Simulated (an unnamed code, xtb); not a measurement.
**Relative energy of two isomers of C5H4F4**

We compare X, `C=C/C(F)=C/C(F)(F)F`, a singlet, with Y, `C=C(/C=C/F)C(F)(F)F`, a singlet. Both are isolated molecules in the gas phase, relaxed with PBE-D3(BJ)/def2-SVP; the shapes shown needn't be the lowest conformers.

X (Å):

```tsv
atom	x (Å)	y (Å)	z (Å)
C	-2.7437	-2.0376	2.4753
C	-1.6601	-1.3041	2.1437
C	-1.0915	-1.2691	0.8013
C	-0.0038	-0.5382	0.4541
C	0.6426	-0.4449	-0.8903
F	-1.7337	-2.0311	-0.0980
F	1.9428	-0.8386	-0.8209
F	0.6533	0.8443	-1.3240
F	0.0423	-1.1885	-1.8391
H	-3.2582	-2.6575	1.7256
H	-3.1397	-2.0343	3.5011
H	-1.1442	-0.6834	2.8934
H	0.4791	0.0658	1.2347
```

Y (Å):

```xyz
13

C    -0.4091   -0.0598    2.3502
C    -0.6862   -0.7476    1.2167
C    -1.4955   -1.9621    1.2125
C    -1.8184   -2.7050    0.1327
C    -0.1380   -0.2430   -0.1065
F    -2.5708   -3.8048    0.2529
F     0.6571   -1.1739   -0.6963
F    -1.1406    0.0258   -0.9834
F     0.5920    0.8827    0.0272
H    -0.7947   -0.4051    3.3209
H     0.2021    0.8520    2.3298
H    -1.8786   -2.3027    2.1879
H    -1.5178   -2.5039   -0.9075
```

Which of the two would you expect CCSD(T)/def2-SVP + ΔMP2/def2-TZVPP electronic energies to favour?

Too close to call at this level: CCSD(T)/def2-SVP + ΔMP2/def2-TZVPP gives E(Y) − E(X) = +2.25 kJ/mol.

How the difference moves with the method:

| level | geometry | E(Y) − E(X) (kJ/mol) | departure from the last row (kJ/mol) | job, with rough time for the two |
| --- | --- | --- | --- | --- |
| GFN2-xTB | GFN2-xTB | −11.76 | −14.00 | optimisation |
| HF/STO-3G | GFN2-xTB | +5.03 | +2.78 | single point, 0.32 s |
| r2SCAN-D4/def2-SVP | GFN2-xTB | +5.94 | +3.69 | single point, 3.1 s |
| PBE-D3(BJ)/def2-SVP | PBE-D3(BJ)/def2-SVP | +4.38 | +2.14 | optimisation, 12 s |
| HF/def2-SVP | PBE-D3(BJ)/def2-SVP | +9.95 | +7.70 | part of the CCSD(T) run |
| MP2/def2-SVP | PBE-D3(BJ)/def2-SVP | +2.54 | +0.30 | part of the CCSD(T) run |
| CCSD(T)/def2-SVP | PBE-D3(BJ)/def2-SVP | +2.67 | +0.42 | single point |
| CCSD(T)/def2-SVP + ΔMP2/def2-TZVPP | PBE-D3(BJ)/def2-SVP | +2.25 |  | single point, 1.8 min |

As drawn, both hold the same kinds of bond in the same numbers.

The largest departure from CCSD(T)/def2-SVP + ΔMP2/def2-TZVPP is that of GFN2-xTB, 14.00 kJ/mol. A small imaginary or near-zero mode remains, so no thermal terms are given. The last row adds to CCSD(T) the change of the MP2 difference between the two basis sets, here −0.42 kJ/mol.

The correlated steps freeze 9 core orbitals. Run with the unnamed code, xtb 6.7.1; the last row on 4 threads of Arm Neoverse V2 on a shared host.

Wall-clock times with 13 atoms in the input: unnamed code (10 runs), 0.16 to 47 s each. They ran on 4 threads of Arm Neoverse V2. The machines were shared, so the times are rough. The unnamed code was a development build.
